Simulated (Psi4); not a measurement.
C$_{4}$F$_{5}$ (SMILES F[C]1C(F)=C(F)C1(F)F), doublet, geometry from GFN2-xTB. Base run: R2SCAN/6-311G** in Psi4.

Input for Psi4:
```
memory 2 GB

molecule {
0 2
  F    -0.10508476    2.29887463    0.45842030
  C     0.06611296    1.02363900    0.18498420
  C     1.14126835    0.20846871   -0.15352017
  F     2.41947565    0.44195125   -0.32546097
  C     0.36797154   -0.94434736   -0.24337601
  F     0.58664635   -2.21091063   -0.52319859
  C    -0.89285418   -0.16309237    0.12010420
  F    -1.50114293   -0.50648297    1.26906905
  F    -1.85489344   -0.10654426   -0.81762460
}

set basis 6-311g**
set reference uks

energy('r2scan')
print_variables()
```

Variants of this job, named by their change:

| change | ΔE vs base (mEh) | SCF cycles | grid points | basis functions | outcome |
|---|---|---|---|---|---|
| base | 0.000 | 11 | 191134 | 162 | converged |
| cholesky_tolerance = 1e-3 (with scf_type cd) | - | - | - | 162 | too little memory |
| scf_initial_accelerator = none | 0.000 | 11 | 191134 | 162 | converged |
| dft_spherical_points = 974 | - | - | - | 162 | cut at the time limit |
| dft_radial_scheme = mura | 0.106 | 11 | 193834 | 162 | converged |
| damping_percentage = 20 | 0.000 | 19 | 191134 | 162 | converged |
| df_basis_scf = def2-universal-jkfit | -0.041 | 11 | 191134 | 162 | converged |
| dft_pruning_scheme = treutler | 0.044 | 11 | 104436 | 162 | converged |
| dft_radial_points = 150 | 0.091 | 11 | 380269 | 162 | converged |

Open shells are given as the SCF converged; they aren't shown to be the lowest states, and a large step between rows can be another state.

- cholesky_tolerance = 1e-3 (with scf_type cd): ended with `Fatal Error: Disk algorithm for CD JK not implemented.` This comes from the memory given to this run: Psi4 keeps Cholesky vectors in memory alone, and scf_type cd is a valid setting that works in most runs.
